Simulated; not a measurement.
The gradient vanishes at this geometry of CH2BO.

```xyz
5

C     -0.6837    -0.2996     0.0093
B      0.7171    -0.0315     0.0405
O     -0.1891     1.0497    -0.1631
H     -1.7356    -0.5496    -0.0065
H      1.8914    -0.1691     0.1197
```
Charge 0, spin multiplicity 2.

**Question.** Minimum or saddle, according to PBE/def2-TZVP, unrestricted?

**Answer.** Minimum. Vibrational wavenumbers (cm⁻¹): 317, 629, 750, 801, 943, 1116, 1409, 2732, 3242. Another start of this set ends 48.7 kcal/mol lower at this level (bonds 1 B–C, 1 B–O, 2 C–H; C2v). At this point <S²> = 0.75.
